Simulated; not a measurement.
A run on `C1O[SiH2][SiH2][SiH2]1` with other settings.

```yaml
crystal:
  periodic: [false, false, false]
  atoms:
    - {symbol: C, position_ang: [-0.858570, 1.389789, -0.331181]}
    - {symbol: O, position_ang: [-0.374190, 0.636805, -1.412062]}
    - {symbol: Si, position_ang: [-0.151977, -1.133831, -1.349074]}
    - {symbol: Si, position_ang: [0.639383, -1.366176, 0.668435]}
    - {symbol: Si, position_ang: [0.818381, 0.919273, 0.984155]}
    - {symbol: H, position_ang: [-1.670414, 1.336999, 0.056980]}
    - {symbol: H, position_ang: [-0.645051, 2.312934, -0.713909]}
    - {symbol: H, position_ang: [-1.582103, -1.702631, -0.986769]}
    - {symbol: H, position_ang: [0.236645, -1.679804, -2.540630]}
    - {symbol: H, position_ang: [2.311823, -1.583188, 0.803505]}
    - {symbol: H, position_ang: [0.154025, -1.717942, 1.946215]}
    - {symbol: H, position_ang: [1.650106, 1.924526, 0.613127]}
    - {symbol: H, position_ang: [0.196344, 1.707183, 2.256234]}
basis:
  gaussian: {orbitals: "6-31++G**"}
hamiltonian: {xc: {name: CAM-B3LYP}}
```

```sh
$ dft run in.yaml --threads 4 --pin off --events-out ev --progress --plain --max-ram 10444MiB
```

Shortened log:

```
Functional definition: CAM-B3LYP
  name "CAM-B3LYP"
  cite "Yanai, Tew & Handy, Chem. Phys. Lett. 393, 51 (2004) doi:10.1016/j.cplett.2004.06.011"
  cite "Iikura, Tsuneda, Yanai & Hirao, J. Chem. Phys. 115, 3540 (2001) doi:10.1063/1.1383587"
  cite "Becke, Phys. Rev. A 38, 3098 (1988) doi:10.1103/PhysRevA.38.3098"
  cite "Lee, Yang & Parr, Phys. Rev. B 37, 785 (1988) doi:10.1103/PhysRevB.37.785"
  cite "Vosko, Wilk & Nusair, Can. J. Phys. 58, 1200 (1980) doi:10.1139/p80-159"
  parameter alpha = 0.19
  parameter beta = 0.46
  parameter omega = 0.33/bohr
  parameter ac = 0.81
  # Exact exchange under (alpha + beta erf(omega r))/r, Becke's under what is left of 1/r.
  exchange = (1 - alpha - beta)*b88_x + beta*b88_x_sr(omega) + alpha*exact_x + beta*exact_x_lr(omega)
  correlation = (1 - ac)*vwn5_c + ac*lyp_c
1558 factors; their error is unknown
479 factors; integrals over basis functions are off by at most 2.2e-5 eV
mean field evaluation 1: about -26833.9924 eV, gradient 5.6e1 eV
mean field evaluation 2: about -26818.9933 eV, gradient 1.0e2 eV
mean field evaluation 4: about -26841.0855 eV, gradient 6.3e0 eV
mean field evaluation 8: about -26841.1731 eV, gradient 6.2e-2 eV
mean field evaluation 16: about -26841.2652 eV, gradient 8.0e-5 eV
mean field -26841.26515230 eV, -986.3983006842 hartree, gradient 2.0e-5 eV, S^2 0.000000; 0 other end points of the search recorded, 0 dependent functions left out
reference -26841.26535177 eV, -986.3983080146 hartree; 32, 32 occupied and 123, 123 virtual orbitals, 1558 factors
Total energy: -26841.26535177 eV, -986.3983080146 hartree
```

Hardware: 4 threads of an Intel Xeon Platinum 8375C on a shared host. Wall time 2.5 s, peak host memory 0.61 GiB.
